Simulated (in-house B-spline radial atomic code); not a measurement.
Spin-orbit splittings of orbital energies (j = l + 1/2 less j = l - 1/2) and ratios of mean radii (lower j over upper j) along the 55-electron series, configuration [Kr] 4d10 4f9. Computed with an all-electron radial atomic-structure program (B-spline basis): Dirac-Hartree-Fock, average of the configuration, finite nuclei.

For ions that NIST doesn't list, the configuration is carried over from the isoelectronic series.

```csv
ion,Z,splitting of 3d (eV),radius ratio of 3d,splitting of 4d (eV),radius ratio of 4d,splitting of 3p (eV),radius ratio of 3p
Sg51+,106,352.32,0.94889,104.14,0.96567,1938.79,0.83551
Bh52+,107,368.11,0.94787,109.39,0.96504,2045.24,0.83134
Hs53+,108,?,?,?,?,?,?
Mt54+,109,?,?,?,?,?,?
Ds55+,110,418.81,0.94475,126.37,0.9631,2399.49,0.81818
Rg56+,111,436.85,0.94368,132.45,0.96244,2530.49,0.81356
Cn57+,112,?,?,?,?,?,?
Fl59+,114,494.61,0.94042,152.04,0.96039,2967.55,0.79894
Mc60+,115,515.11,0.93931,159.04,0.9597,3129.63,0.7938
Lv61+,116,536.27,0.93819,166.29,0.95899,3300.63,0.78852
Ts62+,117,558.09,0.93705,173.78,0.95827,3481.34,0.78308
Og63+,118,580.59,0.93591,181.52,0.95755,3672.32,0.77749
```

(1) Fill in the row of Hs53+.

(2) Fill in the row of Mt54+.

(3) Fill in the row of Cn57+.

(4) With what power of Z does the column «splitting of 3p (eV)» change over this range?

Answers

(1) splitting of 3d (eV): 384.45; radius ratio of 3d: 0.94684; splitting of 4d (eV): 114.84; radius ratio of 4d: 0.9644; splitting of 3p (eV): 2157.33; radius ratio of 3p: 0.82706.

(2) splitting of 3d (eV): 401.35; radius ratio of 3d: 0.9458; splitting of 4d (eV): 120.5; radius ratio of 4d: 0.96375; splitting of 3p (eV): 2275.25; radius ratio of 3p: 0.82268.

(3) splitting of 3d (eV): 455.49; radius ratio of 3d: 0.94261; splitting of 4d (eV): 138.75; radius ratio of 4d: 0.96176; splitting of 3p (eV): 2668.5; radius ratio of 3p: 0.80881.

(4) A fit of the logarithm of its size against log Z from Z = 106 to 118 has slope 5.95. An unscreened hydrogenic electron would give 4 at low Z; screening makes the apparent power larger near the neutral end, and relativity raises it again at high Z.

Cost: 12 timed runs behind this needed 0.73 to 1.4 s of wall time each (median 0.91 s), on one thread (processor not recorded).
